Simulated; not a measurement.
`[CH3][SnH]([AlH2])[SiH3]` + `CB(O)F` → `CB(F)O[SiH3]` + `[CH3][SnH2][AlH2]` at 500 K and 1 bar (cleavage of the Si–Sn bond).

Computed with an electronic-structure code on PBE0-D4/def2-TZVP structures; ΔE is electronic, products minus reactants. CCSD(T)/CBS is the MP2 limit (def2-TZVPP, def2-QZVPP) plus CCSD(T) − MP2 in def2-TZVPP, frozen cores. def2 core potentials past Kr. For Sn outer-core shells are correlated without core-valence functions, which leaves a few kJ/mol of doubt a bond. Each species was taken in one conformer, which may not be the lowest.

| species | CCSD(T)/CBS energy (Eh) | H − E (kJ/mol) | S (J/(mol·K)) |
| --- | --- | --- | --- |
| `[CH3][SnH]([AlH2])[SiH3]` | -788.57268 | 276.6 | 521.9 |
| `CB(O)F` | -240.35473 | 187.4 | 340.3 |
| `CB(F)O[SiH3]` | -530.66692 | 241.8 | 429.9 |
| `[CH3][SnH2][AlH2]` | -498.27916 | 212.8 | 433.9 |

H − E and S are ideal-gas, rigid-rotor, harmonic terms from PBE0-D4/def2-TZVP, for one conformer and one mirror image of each species. 1 Eh = 2625.50 kJ/mol, R = 8.31446 J/(mol·K).

**Question.** By hand: ΔE, ΔH, ΔS and ΔG.

**Answer.** ΔE = (-530.66692) + (-498.27916) − (-788.57268) − (-240.35473) = -0.01867 Eh = -49.0 kJ/mol. Δ(H − E) = 241.8 + 212.8 − 276.6 − 187.4 = -9.4, so ΔH = -58.4 kJ/mol. ΔS = 429.9 + 433.9 − 521.9 − 340.3 = 1.6 J/(mol·K). ΔG = -58.4 − 500 × (1.6)/1000 = -59.2 kJ/mol.

**Question.** By hand: the equilibrium constant, and the temperature at which ΔG would vanish if ΔH and ΔS stayed fixed.

**Answer.** log₁₀ K = −ΔG/(RT ln 10) = 6.2. ΔH and −TΔS have one sign here, so there is no such temperature. One of them is within its doubt of zero, so this could turn.

The number of gas molecules stays the same, so ΔS is small and ΔH decides. A doubt of 5 kJ/mol in ΔE shifts log₁₀ K by 0.5 here. Other conformers and mirror images would add mixing entropy, several J/(mol·K) or more a flexible species. Modes under 60 cm⁻¹, often nearly free rotors, make the harmonic entropy too high. These are equilibria of isolated gas molecules and say nothing of rates. Largest T1 diagnostic: 0.012 (customary marks: 0.02 for closed shells, 0.045 for open ones).

Wall-clock times of runs on species here (8 to 13 atoms): PBE0-D4/def2-TZVPP single point (4 runs), 2.8 to 4.5 s each; MP2/def2-QZVPP single point (4 runs), 21 to 25 s each; PBE0-D4/def2-TZVP relaxation (4 runs), 35 s to 2.5 min each; PBE0-D4/def2-TZVP vibrational analysis (4 runs), 2 to 3.9 min each; CCSD(T)/def2-TZVPP single point (4 runs), 81 s to 2.8 min each. They ran on 2 to 4 threads of Arm Neoverse V1 or Intel Xeon Platinum 8488C (where recorded). Some hosts were shared with other jobs. The program was a development build.
